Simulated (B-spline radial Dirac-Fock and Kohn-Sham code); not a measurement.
## X-ray scattering factor of Am⁷⁶⁺

System: Am⁷⁶⁺, configuration [Ar] 3d1.

The computed values come from a radial atomic solver: relativistic Hartree-Fock (Dirac-Fock) wave functions, averaged over the configuration. f₀ is the Fourier transform of the spherical electron density, S the Waller-Hartree incoherent function, and s = sin θ/λ. The electron scattering factor follows from the Mott-Bethe formula f_e = 0.023934 Å⁻¹·(Z − f₀)/s².

```
s (Å⁻¹)      f₀       S  f_e (Å)
      0  19.000   0.000        –
   0.05  18.996   0.004  727.631
    0.1  18.984   0.017  181.936
   0.15  18.965   0.038   80.881
    0.2  18.938   0.067   45.512
   0.25  18.903   0.104   29.141
    0.3  18.861   0.150   20.248
   0.35  18.811   0.204   14.886
    0.4  18.754   0.265   11.405
   0.45  18.689   0.334    9.019
    0.5  18.617   0.410    7.313
    0.6  18.453   0.584    5.089
    0.7  18.261   0.784    3.748
    0.8  18.044   1.009    2.878
    0.9  17.803   1.256    2.281
      1  17.539   1.523    1.854
    1.1  17.256   1.807    1.538
    1.2  16.953   2.104    1.297
    1.4  16.300   2.733    0.961
    1.6  15.598   3.389    0.742
    1.8  14.862   4.056    0.592
      2  14.110   4.719    0.484
    2.5  12.249   6.300    0.317
      3  10.557   7.708    0.225
    3.5   9.136   8.922    0.168
      4   8.014   9.952    0.130
      5   6.521  11.559    0.085
      6   5.631  12.742    0.059
```

f₀ starts at the number of electrons, 19, and has fallen to half at s ≈ 3.37 Å⁻¹. The sum of ⟨r²⟩ over the electrons is 0.2110 bohr². For an ion f_e diverges as s goes to zero, because of the net charge.
